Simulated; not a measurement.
All-electron atom: Db+ in [Rn] 5f14 6d3 7s1 (not the ground configuration).

Method: scalar-relativistic Kohn-Sham, r2SCAN, spin-polarised, spherical densities, finite nucleus; open shells are filled with parallel spins first (spin-orbit coupling, left out, can overturn this in heavy ions); meta-GGA in the generalised Kohn-Sham scheme; Fermi nuclear charge, rms radius 5.96 fm (estimated from 0.836 A^(1/3) + 0.57 fm); computed with a radial shooting solver on a logarithmic mesh with Libxc functionals.

Energy parts (Ry):
| part | energy |
|---|---|
| total | -78905.7477 |
| kinetic | 99322.8565 |
| electron-nucleus | -205674.4253 |
| Hartree | 28652.1414 |
| exchange-correlation | -1206.3204 |

Orbitals (lengths in bohr, moments of r in powers of bohr):
orbital,occ.,eigenvalue (Ry),<r^2>,<r>
1s up,1,-11892.24,0.0001756,0.01105
1s down,1,-11892.24,0.0001756,0.01105
2s up,1,-2350.533,0.002574,0.04633
2s down,1,-2350.526,0.002574,0.04633
2p up,3,-1842.079,0.002515,0.04520
2p down,3,-1842.073,0.002515,0.04520
3s down,1,-619.5275,0.01659,0.1202
3s up,1,-619.5275,0.01659,0.1202
3p up,3,-482.0388,0.01900,0.1278
3p down,3,-482.0388,0.01900,0.1278
3d up,5,-386.4790,0.01608,0.1173
3d down,5,-386.4761,0.01608,0.1173
4s up,1,-170.9461,0.07460,0.2571
4s down,1,-170.9420,0.07460,0.2571
4p up,3,-126.2141,0.09102,0.2832
4p down,3,-126.2108,0.09102,0.2832
4d up,5,-89.61776,0.09830,0.2925
4d down,5,-89.61342,0.09830,0.2925
4f up,7,-53.88765,0.09110,0.2806
4f down,7,-53.88363,0.09109,0.2806
5s up,1,-41.43976,0.2990,0.5173
5s down,1,-41.42859,0.2991,0.5173
5p up,3,-26.97627,0.3910,0.5904
5p down,3,-26.96803,0.3911,0.5905
5d up,5,-14.09483,0.5171,0.6751
5d down,5,-14.08808,0.5168,0.6750
6s up,1,-6.81033,1.399,1.118
6s down,1,-6.76800,1.378,1.111
6p up,3,-3.36215,2.294,1.426
6p down,3,-3.24280,2.195,1.398
5f up,7,-2.28839,0.9761,0.9023
5f down,7,-2.26085,0.9492,0.8926
7s up,1,-1.02864,9.299,2.882
6d up,3,-0.79133,6.260,2.315
6d down,0,-0.54206,6.453,2.323

The highest occupied level is 6d up at -10.767 eV. The electron density at the nucleus is 2.136e+07 e/bohr^3 (large components only). The spin density at the nucleus is 670.6 e/bohr^3 (1s 3.4, 2s -4.4, 3s 3.5, 4s 4.9, 5s 3.0, 6s -92.2, 7s 752.2). The density falls to 0.001 e/bohr^3 at r = 4.39 bohr.

The run behind this took 0.32 s of wall time on one thread (processor not recorded).
